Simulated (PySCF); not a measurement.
The aim was a calculation of H₆Ge₂, charge +1, doublet, at a GFN2-xTB geometry (a state made from the parent by changing its charge; the spin is typed, not shown lowest) with CASSCF(7,5)/STO-3G in PySCF.

PySCF was given this input:
```python
from pyscf import gto, scf, mcscf
import numpy

mol = gto.Mole()
mol.atom = '''
    Ge   -1.294595    0.137472   -0.022406
    Ge    1.294595   -0.137472    0.022406
    H    -1.734633   -0.848542   -1.077297
    H    -1.487745    1.587919   -0.393282
    H    -1.710041   -0.215607    1.385214
    H     1.488261   -1.575909    0.437188
    H     1.738569    0.880335    1.044956
    H     1.705590    0.171804   -1.396779
'''
mol.basis = 'sto-3g'
mol.charge = 1
mol.spin = 1
mol.verbose = 3
mol.build()

mf = scf.ROHF(mol)
mf.kernel()
mc = mcscf.CASSCF(mf, 7, 5)
mc.fix_spin_(ss=0.75)
mc.kernel()
occ = numpy.linalg.eigvalsh(mc.fcisolver.make_rdm1(mc.ci, mc.ncas, mc.nelecas))[::-1]
ss = mc.fcisolver.spin_square(mc.ci, mc.ncas, mc.nelecas)[0]
print('natural occupations', occ.round(4), ' <S^2>', round(ss, 4))
```

The log (banner, timings and long lists left out):

```
converged SCF energy = -4106.76914624546
CASSCF energy = -4106.80304678413
CASCI E = -4106.80304678413  E(CI) = -6.70202988908750  S^2 = 0.7500000
natural occupations [1.9781e+00 1.9689e+00 1.0010e+00 2.7400e-02 2.1400e-02 2.2000e-03
 1.0000e-03]  <S^2> 0.75
```

### Question
Why isn't this the intended calculation, and what should change?

### Answer
The numbers of orbitals and electrons are swapped; PySCF takes orbitals first. The run ends without an error, but with the wrong result: -4106.80305 Eh against -4106.78484 Eh for the correct input (-11.43 kcal/mol). Mend: CASSCF(mf, 5, 7).
```diff
 mf.kernel()
-mc = mcscf.CASSCF(mf, 7, 5)
+mc = mcscf.CASSCF(mf, 5, 7)
 mc.fix_spin_(ss=0.75)
```
